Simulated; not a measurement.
Species: Th61+. Configuration: [Ar] 3d10 4s1.

Method: scalar-relativistic Kohn-Sham, PBE, spin-polarised, spherical densities, finite nucleus; open shells are filled with parallel spins first (spin-orbit coupling, left out, can overturn this in heavy ions); Fermi nuclear charge, rms radius 5.7848 fm; computed with a radial shooting solver on a logarithmic mesh with Libxc functionals.

Energy parts (Ry):
| part | energy |
|---|---|
| total | -46497.2922 |
| kinetic | 55043.5785 |
| electron-nucleus | -108186.1825 |
| Hartree | 7263.0438 |
| exchange-correlation | -617.7321 |

Orbitals (lengths in bohr, moments of r in powers of bohr; <r^-3> diverges for s and p1/2; r(max) is where P^2 peaks):
1s up: occ. 1; eigenvalue (Ry) -8355.656; r(max) 0.008453
1s down: occ. 1; eigenvalue (Ry) -8355.524; r(max) 0.008453
2s up: occ. 1; eigenvalue (Ry) -1769.768; r(max) 0.04990
2s down: occ. 1; eigenvalue (Ry) -1769.685; r(max) 0.04990
2p up: occ. 3; eigenvalue (Ry) -1526.811; <r^-3> 43530; r(max) 0.04235
2p down: occ. 3; eigenvalue (Ry) -1526.730; <r^-3> 43530; r(max) 0.04235
3s up: occ. 1; eigenvalue (Ry) -632.3572; r(max) 0.1398
3s down: occ. 1; eigenvalue (Ry) -632.2059; r(max) 0.1398
3p up: occ. 3; eigenvalue (Ry) -563.6355; <r^-3> 11010; r(max) 0.1414
3p down: occ. 3; eigenvalue (Ry) -563.4740; <r^-3> 11010; r(max) 0.1414
3d up: occ. 5; eigenvalue (Ry) -504.8683; <r^-3> 1258; r(max) 0.1148
3d down: occ. 5; eigenvalue (Ry) -504.7300; <r^-3> 1258; r(max) 0.1148
4s up: occ. 1; eigenvalue (Ry) -316.0004; r(max) 0.2921
4s down: occ. 0; eigenvalue (Ry) -315.3440; r(max) 0.2921

The highest occupied level is 4s up at -4299.4 eV. Spin moment in Bohr magnetons: 1.

Timing: the calculation behind this took 0.16 s of wall time on one thread (processor not recorded).
